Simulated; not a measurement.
All-electron atom: neutral lanthanum in [Xe] 5d0.5 6s2 6p0.5 (fractional occupations, a model configuration). All-electron calculation, non-relativistic Kohn-Sham, BLYP, spin-unpolarised, spherical densities, point nucleus; relativity is left out, which matters for an element this heavy. Program: a radial shooting solver on a logarithmic mesh with Libxc functionals.

Local quantities along the radius. ELF = 1/(1 + alpha^2) is the electron localisation function; alpha = (tau - tau_W)/tau_unif compares the Pauli kinetic energy density with that of the uniform gas.

```
   r/bohr * ELF (the largest magnitude, 0.999, reaches the edge; | marks zero)
 0.002685 |                                                      *
 0.003668 |                                                      *
 0.005051 |                                                      *
   0.0069 |                                                      *
 0.009502 |                                                      *
  0.01298 |                                                     *
  0.01788 |                                                  *
  0.02462 |                                      *
  0.03363 |                    *
  0.04632 |                   *
  0.06328 |                                  *
  0.08714 |                                       *
     0.12 |                         *
   0.1639 |                    *
   0.2258 |                                      *
   0.3084 |                                    *
   0.4248 |          *
    0.585 |                                     *
   0.7991 |                                      *
    1.101 |             *
    1.503 |                                *
     2.07 |                                     *
    2.829 |        *
    3.895 |                  *
    5.364 |                                         *
    7.329 |                     *
    10.09 | *
    13.79 *
```

On this mesh the ELF has minima near r = 0.039, 0.14, 0.42, 1.1, 3.3 bohr, which separate the shells, and maxima near 0.087 (0.73), 0.26 (0.75), 0.68 (0.78), 1.8 (0.76), 5.4 (0.77).

The run behind this took 0.17 s of wall time on one thread (processor not recorded).
